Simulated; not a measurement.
Two members of one family (Series AuX(CO)), computed with an electronic-structure code in the gas phase; def2 core potentials for Au, no spin–orbit coupling. The two geometries come from different levels. Binding counts from free atoms in the multiplicity of their measured ground term, without zero-point energy. Names give formal oxidation states. A dash marks a value that wasn't run or was left out as unsound. The structures are stationary points that may keep the symmetry of their start.

First: Au(CO)(SMe) (singlet, charge 0, PBE-D4/def2-SVP geometry).

```xyz
8

Au    0.888    0.394    1.120
C     2.615    1.218    1.357
O     3.650    1.713    1.454
S    -1.168   -0.587    0.891
C    -1.435   -0.663   -0.929
H    -1.450    0.345   -1.386
H    -2.427   -1.132   -1.075
H    -0.672   -1.289   -1.432
```

```
              level  HOMO (eV)  LUMO (eV)  gap (eV)  vertical IE (eV)  vertical triplet (eV)  binding per atom (eV)
r2SCAN-D4/def2-TZVP      -5.51      -3.04      2.46              8.20                   3.05                   4.03
  PBE0-D4/def2-TZVP      -6.27      -2.35      3.92              8.16                   3.08                   3.99
 HSE06-D4/def2-TZVP      -5.89      -2.71      3.17                 –                      –                   3.99
  LC-ωPBE/def2-TZVP      -8.71      -0.24      8.47                 –                      –                   3.94
  ωB97X-V/def2-TZVP      -8.39      -0.31      8.08                 –                      –                   3.97
```

Metal–donor distances: 1 × C 1.93 Å, 1 × S 2.29 Å.

Second: Au(CO)(OMe) (singlet, charge 0, r2SCAN-D4/def2-SVP geometry).

Cartesian coordinates in Å:
```
Au 0.634 0.829 -0.771
C 1.592 2.420 -0.952
O 2.168 3.408 -0.977
O -0.358 -0.821 -0.614
C -0.888 -1.334 0.577
H -0.109 -1.580 1.328
H -1.427 -2.271 0.346
H -1.613 -0.650 1.062
```

Task: Estimate how these quantities change from the first to the second (second minus first).

Result: 
```
              level  Δ HOMO (eV)  Δ LUMO (eV)  Δ gap (eV)  Δ vertical IE (eV)  Δ vertical triplet (eV)  Δ binding per atom (eV)
r2SCAN-D4/def2-TZVP        -0.46         0.31        0.77                0.72                     0.85                     0.10
  PBE0-D4/def2-TZVP        -0.71         0.30        1.01                0.74                     0.83                     0.08
 HSE06-D4/def2-TZVP        -0.70         0.30        1.00                   –                        –                     0.08
  LC-ωPBE/def2-TZVP        -0.80         0.37        1.17                   –                        –                     0.12
  ωB97X-V/def2-TZVP        -0.83         0.35        1.18                   –                        –                     0.09
```

Metal–donor distances: 1 × C 1.87 Å, 1 × O 1.93 Å.

Timing: 20 timed runs behind this (inputs of 8 atoms) took 1.9 to 26 s of wall time each (median 6.8 s), on 2 to 4 threads of AMD EPYC 7R43 or Arm Neoverse V1. For example: LC-wPBE/def2-TZVP single point (2 runs), 1.9 to 4.3 s each on 2 to 4 threads; PBE0-D4/def2-TZVP single point (6 runs), 1.9 to 21 s each on 2 to 4 threads; wB97X-V/def2-TZVP single point (2 runs), 6 to 12 s each on 2 to 4 threads; r2SCAN-D4/def2-TZVP single point (6 runs), 3.2 to 18 s each on 2 to 4 threads; r2SCAN-D4/def2-SVP relaxation, 17 s on 4 threads; PBE-D4/def2-SVP relaxation, 26 s on 2 threads. Launch command of the longest: `dft run in.yaml --threads 2 --pin off --events-out ev --progress --plain --max-ram 4352MiB`. This isn't a like-for-like benchmark. The hosts were shared, so the times are rough. The program was a development build.
